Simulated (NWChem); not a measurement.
```json
[
 {"": "A", "SMILES": "N#CO[SiH](F)F", "formula": "CHF2NOSi", "geometry optimised at": "PBE0/def2-SVP"},
 {"": "B", "SMILES": "Br[Si](Br)(Br)Br", "formula": "SiBr4", "geometry optimised at": "PBE0/def2-SVP"},
 {"": "C", "SMILES": "O=C=N[Si](F)(F)F", "formula": "CF3NOSi", "geometry optimised at": "B3LYP/6-31G* (spherical d)"},
 {"": "D", "SMILES": "[SiH3]C(C)C", "formula": "C3H10Si", "geometry optimised at": "PBE0/def2-SVP"}
]
```

**Question.** Rank by dipole moment, lowest first, as NWChem gives it at B3LYP/3-21G. Flexible species stand in one conformer each, which need not be the lowest.

**Answer.** B (0.00 D), C (0.45 D), D (0.83 D), A (3.32 D)
